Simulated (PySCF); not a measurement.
A mixed set of molecules. Level of theory: PySCF, TDDFT wB97X-D/def2-SVPD, vertical, gas phase, core orbitals frozen in the response, def2 core potentials past Kr. Geometries: PBE0-D3(BJ)/def2-SVP; one conformer of each isolated species. Triplets are in the Tamm–Dancoff approximation. Atoms past krypton carry core potentials; spin–orbit coupling is left out.

Question: Rank by computed S1–T1 gap, highest first.
A. `C1OC[C@H](F)[C@H](OC)C=1`
B. `C[Si](C)(C)[N]=[Ta]([Cl])([Cl])[Cl]`
C. `C=C(F)C(=O)O`
D. `C[O][Sn]([O]C)([O]C)[O]C`

Answer: A (2.32 eV), C (1.39 eV), D (0.43 eV), B (0.20 eV).

```
                             SMILES  S1−T1 (eV)  S1 (eV)  T1 (eV)    S1 mainly       T1 mainly  f(S1)
             CO[C@@H]1C=COC[C@@H]1F        2.32     6.67     4.34    H→L (81%)       H→L (84%)  0.230
                       C=C(F)C(=O)O        1.39     5.21     3.82  H-1→L (94%)       H→L (94%)  0.000
           C[O][Sn]([O]C)([O]C)[O]C        0.43     5.24     4.81  H-3→L (89%)  H-1/H→L (≥90%)  0.000
C[Si](C)(C)[N]=[Ta]([Cl])([Cl])[Cl]        0.20     4.52     4.32  H-1→L (45%)       H→L (46%)  0.000
```

H and L stand for HOMO and LUMO. A slash joins orbitals within 0.01 eV of each other, whose weights are summed (≥ marks a lower bound). For `C=C(F)C(=O)O` and `C[Si](C)(C)[N]=[Ta]([Cl])([Cl])[Cl]` the leading configurations of S1 and T1 differ. Singlets come from full response and triplets from the Tamm–Dancoff approximation.

Cost: 4 timed runs behind this (TDDFT wB97X-D/def2-SVPD; inputs of 9 to 21 atoms) took 41 s to 15 min of wall time each, on one thread of various Arm Neoverse and Intel Xeon processors (where recorded). Some hosts were shared with other jobs.
